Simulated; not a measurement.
Species: Fm10+. Configuration: [Xe] 4f14 5d10 5f6 6s1 6p5 (not the ground configuration). Method: scalar-relativistic Kohn-Sham, LDA (Slater exchange, Perdew-Wang correlation), spin-polarised, spherical densities, finite nucleus; open shells are filled with parallel spins first (spin-orbit coupling, left out, can overturn this in heavy ions); Fermi nuclear charge, rms radius 5.89 fm (estimated from 0.836 A^(1/3) + 0.57 fm); computed with a radial shooting solver on a logarithmic mesh with Libxc functionals.

Normalised radial functions P(r) = r R(r), r in bohr:

```
   r/bohr * 5d up (the largest magnitude, 1.38, reaches the edge; | marks zero)
 0.001572                             *
 0.002097                             *
 0.002775                             *
 0.003701                             *
 0.004936                             *
 0.006584                             *
 0.008711                             *
  0.01162                             *
   0.0155                             |*
  0.02067                             | *
  0.02735                             |  *
  0.03648                             |    *
  0.04865                             |       *
  0.06489                             |          *
  0.08585                             |          *
   0.1145                             |     *
   0.1527                          *  |
   0.2037                *            |
   0.2695              *              |
   0.3595                           * |
   0.4794                             |                *
   0.6395                             |                          *
   0.8461                             |                      *
    1.128                             |           *
    1.505                             |   *
    2.007                             |*
    2.656                             *
    3.543                             *
```

5d up: eigenvalue -310.99 eV, 2 radial nodes at r = 0.139, 0.373 bohr, <r> = 0.725 bohr, 90 % of the charge inside 1.04 bohr.

The calculation behind this needed 0.62 s (wall time) on one thread (processor not recorded).
